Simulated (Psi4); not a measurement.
Psi4 was given this input:
```
memory 2 GB

molecule mol {
0 2
  C     0.052544   -0.574335   -0.017338
  C     0.036991    0.712736    0.021975
  H    -0.843871   -1.201497   -0.040558
  H     0.974659   -1.139616   -0.030490
  H    -0.667997    1.510703    0.043223
}

set basis def2-sv(p)
set reference uhf

energy('scf')
print_variables()
```

Question: What is the computed <S^2> (Psi4 with HF/def2-SV(P))?

Answer: 0.928

Question: What total energy does HF/def2-SV(P) give?

Answer: -77.3234 Eh

Question: Give the number of basis functions at the level HF/def2-SV(P).

Answer: 34

Question: What dipole moment does HF/def2-SV(P) give?

Answer: 0.58 D

Question: Predict the nuclear repulsion energy from HF/def2-SV(P).

Answer: 28.7403 Eh

These values belong to the state on which the SCF converged, which isn't shown to be the lowest.
